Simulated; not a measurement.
Harmonic frequencies (cm⁻¹) at PBE0-D4/def2-TZVP from the program: 34, 87, 128, 218, 458, 466, 536, 636, 686, 739, 753, 846, 940, 949, 956, 979, 988, 1374, 1960, 2206, 2215, 2219, 3046, 3109.

Each molecule was computed in one conformer, which needn't be the lowest.

Which molecule is it?
A. `C[SiH2][AlH][F]`
B. `[F][AlH][CH2][SiH3]`
C. `F[SiH2][CH2][AlH2]`
D. `N/C(O)=N\C=O`

B.

Wall-clock times of runs on species here: PBE0-D4/def2-TZVP vibrational analysis (4 runs), 1.9 to 2.9 min each. They ran on 2 to 4 threads of Arm Neoverse V1 (where recorded). Some shared hosts; development build.
